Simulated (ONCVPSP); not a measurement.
Cutoff test, neodymium, ONCV

Nd, optimised norm-conserving Vanderbilt (ONCV), made with ONCVPSP 4.0.1 (PW91, non-relativistic). Core [Kr] 4d10, reference 4f3.5 5s2 5p6 5d0.5 6s2. Waves: 5s+6s: rc 2.55 bohr, ncon 3, nbas 7, qcut 3.9 1/bohr, 2 projectors; 5p: rc 2.25 bohr, ncon 4, nbas 8, qcut 6.5 1/bohr, 3 projectors, debl 3.9 Ha; 5d: rc 3.60 bohr, ncon 5, nbas 10, qcut 3.6 1/bohr, 2 projectors, debl 0.4 Ha; 4f: rc 0.90 bohr, ncon 5, nbas 9, qcut 22 1/bohr, 2 projectors, debl 0.2 Ha. Local part: polynomial inside 0.70 bohr (lpopt 3, dvloc0 0 Ha). Core correction: Teter function, fcfact 4, rcfact 1.8.

In the f channel the program set the typed energies aside and used -0.280, 0.250 Ha.

Task: For each optimised wave give the share of its norm inside rc, the residual kinetic energy above qcut (Ha) and the cutoffs (Ha) for errors of 10, 1, 0.1 and 0.01 mHa per electron.

Result:

```tsv
wave	norm inside rc	residual KE	10 mHa	1 mHa	0.1 mHa	0.01 mHa
5s	0.960	2.3e-05	2.1	4.8	6.7	17.6
6s	0.069	3.8e-05	1.7	4.7	6.9	13.6
5p	0.820	1.3e-07	8.0	12.6	15.6	17.9
p projector 2	0.139	7.9e-06	11.0	15.7	18.6	20.9
p projector 3	0.107	2.0e-04	15.4	17.8	30.8	59.8
5d	0.756	5.5e-05	4.0	5.1	6.4	17.8
d projector 2	0.239	1.2e-04	4.2	5.4	7.1	13.1
4f	0.543	7.1e-07	149.8	177.3	199.5	217.3
f projector 2	0.010	3.6e-09	87.7	128.4	160.4	186.1
```

The occupied waves need 177 Ha and 200 Ha for 1 and 0.1 mHa. Rows with under 1 % of the norm inside rc give no meaningful cutoff. Note: ghosts flagged at negative energy: s at -389.9 eV, d at -54.9 eV, p at -5.4 eV; no localised positive-energy state flagged. A true bound ghost makes a file unfit for plane-wave use. Tests left out (the all-electron energies of this program are off by 10 to 40 meV for near-neutral 4f atoms).

Cost: the ONCVPSP run behind this took 7.3 s on one thread (processor not recorded).
